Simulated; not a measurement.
Species: Re IV. Configuration: [Xe] 4f14 5d(up 3, down 1) (spins set by hand, not the high-spin state).

All-electron calculation, scalar-relativistic Kohn-Sham, SCAN, spin-polarised, spherical densities, finite nucleus; meta-GGA in the generalised Kohn-Sham scheme; Fermi nuclear charge, rms radius 5.3698 fm. Program: a radial shooting solver on a logarithmic mesh with Libxc functionals.

Energy parts (eV):
part                       energy
total                  -454158.63
kinetic                 501726.05
electron-nucleus      -1121933.22
Hartree                 175052.38
exchange-correlation     -9003.84

Orbitals (lengths in bohr, moments of r in powers of bohr; <r^-3> diverges for s and p1/2; r(90%) holds 90 % of the orbital's charge):
[
 {"orbital": "1s up", "occ.": "1", "eigenvalue (eV)": "-71758.57", "<r^-3>": "-", "r(90%)": "0.0329", "<r>": "0.01804"},
 {"orbital": "1s down", "occ.": "1", "eigenvalue (eV)": "-71758.57", "<r^-3>": "-", "r(90%)": "0.0329", "<r>": "0.01804"},
 {"orbital": "2s up", "occ.": "1", "eigenvalue (eV)": "-12493.35", "<r^-3>": "-", "r(90%)": "0.118", "<r>": "0.07618"},
 {"orbital": "2s down", "occ.": "1", "eigenvalue (eV)": "-12493.26", "<r^-3>": "-", "r(90%)": "0.118", "<r>": "0.07618"},
 {"orbital": "2p up", "occ.": "3", "eigenvalue (eV)": "-10903.83", "<r^-3>": "20810", "r(90%)": "0.111", "<r>": "0.06834"},
 {"orbital": "2p down", "occ.": "3", "eigenvalue (eV)": "-10903.74", "<r^-3>": "20810", "r(90%)": "0.111", "<r>": "0.06834"},
 {"orbital": "3s up", "occ.": "1", "eigenvalue (eV)": "-2927.352", "<r^-3>": "-", "r(90%)": "0.289", "<r>": "0.1972"},
 {"orbital": "3s down", "occ.": "1", "eigenvalue (eV)": "-2927.327", "<r^-3>": "-", "r(90%)": "0.289", "<r>": "0.1972"},
 {"orbital": "3p up", "occ.": "3", "eigenvalue (eV)": "-2455.726", "<r^-3>": "4671", "r(90%)": "0.296", "<r>": "0.1978"},
 {"orbital": "3p down", "occ.": "3", "eigenvalue (eV)": "-2455.692", "<r^-3>": "4671", "r(90%)": "0.296", "<r>": "0.1978"},
 {"orbital": "3d up", "occ.": "5", "eigenvalue (eV)": "-1920.048", "<r^-3>": "594.5", "r(90%)": "0.278", "<r>": "0.1794"},
 {"orbital": "3d down", "occ.": "5", "eigenvalue (eV)": "-1919.974", "<r^-3>": "594.5", "r(90%)": "0.278", "<r>": "0.1794"},
 {"orbital": "4s up", "occ.": "1", "eigenvalue (eV)": "-640.3755", "<r^-3>": "-", "r(90%)": "0.631", "<r>": "0.4404"},
 {"orbital": "4s down", "occ.": "1", "eigenvalue (eV)": "-640.2189", "<r^-3>": "-", "r(90%)": "0.631", "<r>": "0.4404"},
 {"orbital": "4p up", "occ.": "3", "eigenvalue (eV)": "-484.9626", "<r^-3>": "1089", "r(90%)": "0.680", "<r>": "0.4682"},
 {"orbital": "4p down", "occ.": "3", "eigenvalue (eV)": "-484.8126", "<r^-3>": "1088", "r(90%)": "0.680", "<r>": "0.4681"},
 {"orbital": "4d up", "occ.": "5", "eigenvalue (eV)": "-289.2697", "<r^-3>": "119.6", "r(90%)": "0.749", "<r>": "0.5000"},
 {"orbital": "4d down", "occ.": "5", "eigenvalue (eV)": "-289.0908", "<r^-3>": "119.6", "r(90%)": "0.748", "<r>": "0.4998"},
 {"orbital": "5s up", "occ.": "1", "eigenvalue (eV)": "-117.2145", "<r^-3>": "-", "r(90%)": "1.49", "<r>": "1.036"},
 {"orbital": "5s down", "occ.": "1", "eigenvalue (eV)": "-115.7885", "<r^-3>": "-", "r(90%)": "1.48", "<r>": "1.031"},
 {"orbital": "5p up", "occ.": "3", "eigenvalue (eV)": "-78.2927", "<r^-3>": "163.1", "r(90%)": "1.74", "<r>": "1.199"},
 {"orbital": "5p down", "occ.": "3", "eigenvalue (eV)": "-76.5976", "<r^-3>": "165.7", "r(90%)": "1.74", "<r>": "1.193"},
 {"orbital": "4f up", "occ.": "7", "eigenvalue (eV)": "-72.9843", "<r^-3>": "20.94", "r(90%)": "0.954", "<r>": "0.5804"},
 {"orbital": "4f down", "occ.": "7", "eigenvalue (eV)": "-72.7010", "<r^-3>": "21.02", "r(90%)": "0.949", "<r>": "0.5782"},
 {"orbital": "5d up", "occ.": "3", "eigenvalue (eV)": "-33.8391", "<r^-3>": "10.07", "r(90%)": "2.52", "<r>": "1.667"},
 {"orbital": "5d down", "occ.": "1", "eigenvalue (eV)": "-31.9744", "<r^-3>": "10.12", "r(90%)": "2.54", "<r>": "1.673"}
]

The highest occupied level is 5d down at -31.974 eV. The electron density at the nucleus is 1.648e+06 e/bohr^3 (large components only). The spin density at the nucleus is -11.15 e/bohr^3 (1s -0.18, 2s -0.29, 3s 0.12, 4s 1.36, 5s -12.16). Summed over all electrons, <r^2> = 36.40 bohr^2, which gives a Langevin (diamagnetic) susceptibility term of -28.8 x 10^-6 cm^3/mol. Spin moment in Bohr magnetons: 2.

Time and hardware: the calculation behind this took 0.34 s (wall time) on one thread of Arm Neoverse N1. The host was shared with other jobs, which can slow a run.
